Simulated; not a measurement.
Values are calculated unless marked as measured or tabulated.
Task: All-electron atom: Sg3.1+ in [Ar] 3d(up 5, down 4.9) 4s2 4p6 4d10 4f14 5s2 5p6 5d10 5f14 6s2 6p6 6d3 (fractional occupations, a model configuration). Level of theory: scalar-relativistic Kohn-Sham, LDA (Slater exchange, Perdew-Wang correlation), spin-polarised, spherical densities, finite nucleus; open shells are filled with parallel spins first (spin-orbit coupling, left out, can overturn this in heavy ions); Fermi nuclear charge, rms radius 5.97 fm (estimated from 0.836 A^(1/3) + 0.57 fm) (a radial shooting solver on a logarithmic mesh with Libxc functionals). Some entries of the table are withheld. Estimate them.

| orbital | occ. | eigenvalue (hartree) | <r^2> (bohr^2) |
|---|---|---|---|
| 1s up | 1 | -6086.671 | 0.0001704 |
| 1s down | 1 | -6086.670 | 0.0001704 |
| 2s up | 1 | -1207.823 | 0.002495 |
| 2s down | 1 | -1207.802 | 0.002495 |
| 2p up | 3 | -942.3238 | 0.002456 |
| 2p down | 3 | -942.3042 | 0.002456 |
| 3s up | 1 | -319.4274 | 0.01610 |
| 3s down | 1 | -319.4033 | 0.01610 |
| 3p up | 3 | -247.9200 | 0.01853 |
| 3p down | 3 | -247.8979 | 0.01853 |
| 3d up | 5 | -199.1979 | 0.01568 |
| 3d down | 4.9 | -199.1705 | 0.01568 |
| 4s up | 1 | -88.93091 | 0.07229 |
| 4s down | 1 | -88.92383 | 0.07229 |
| 4p up | 3 | -65.71144 | 0.08872 |
| 4p down | 3 | -65.70528 | 0.08872 |
| 4d up | 5 | -47.14224 | 0.09559 |
| 4d down | 5 | -47.13550 | 0.09559 |
| 4f up | 7 | -29.10377 | 0.08793 |
| 4f down | 7 | -29.09672 | 0.08794 |
| 5s up | 1 | -22.42212 | 0.2853 |
| 5s down | 1 | -22.41585 | 0.2853 |
| 5p up | 3 | -14.79855 | 0.3757 |
| 5p down | 3 | -14.79290 | 0.3757 |
| 5d up | 5 | -8.22342 | 0.4950 |
| 5d down | 5 | -8.21719 | 0.4946 |
| 6s up | 1 | -4.44635 | 1.298 |
| 6s down | 1 | -4.41841 | 1.287 |
| 6p up | 3 | -2.59032 | (1) |
| 6p down | 3 | -2.53967 | (2) |
| 5f up | 7 | (3) | 0.8736 |
| 5f down | 7 | (4) | 0.8613 |
| 6d up | 3 | -1.15880 | 4.328 |
| 6d down | 0 | -1.08686 | 4.370 |

Result: 
(1) 6p up <r^2> (bohr^2): 2.063
(2) 6p down <r^2> (bohr^2): 2.034
(3) 5f up eigenvalue (hartree): -2.20893
(4) 5f down eigenvalue (hartree): -2.19376

The run behind this needed 0.4 s on one thread (processor not recorded).
